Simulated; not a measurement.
Results of a calculation; reference values are marked as such.
Task: Ionisation of the thorium ion Th2+, [Rn] 5f1 6d1, to Th3+, [Rn] 5f1, under several functionals. Dirac Kohn-Sham, spin-unpolarised, spherical densities, finite nucleus; open shells fill j = l - 1/2 first; a radial shooting solver on a logarithmic mesh with Libxc functionals. The NIST Atomic Spectra Database gives 18.32 eV (semi-empirical). Rank these functionals by the error of their Delta-SCF ionisation energy: LDA (Slater exchange, VWN5 correlation); revPBE; Wu-Cohen GGA; PBEsol; LDA (Slater exchange, Perdew-Zunger correlation); RPBE; OLYP; HCTH/407; BP86; PW91.

Result: From best to worst: LDA (Slater exchange, Perdew-Zunger correlation) 18.048 eV (-0.272); LDA (Slater exchange, VWN5 correlation) 18.044 eV (-0.276); HCTH/407 18.010 eV (-0.310); PW91 17.911 eV (-0.409); BP86 17.896 eV (-0.424); PBEsol 17.815 eV (-0.505); Wu-Cohen GGA 17.811 eV (-0.509); RPBE 17.796 eV (-0.524); revPBE 17.762 eV (-0.558); OLYP 17.750 eV (-0.570). Spin polarisation and multiplet splitting are left out, so open shells lie too high by an amount that depends on their filling.

Beside tabulated values, note that spin-unpolarised runs miss the spin-polarisation part of the exchange energy of open shells.

Timing: 20 timed runs behind this took 0.16 to 0.19 s of wall time each (median 0.17 s), on one thread (processor not recorded).
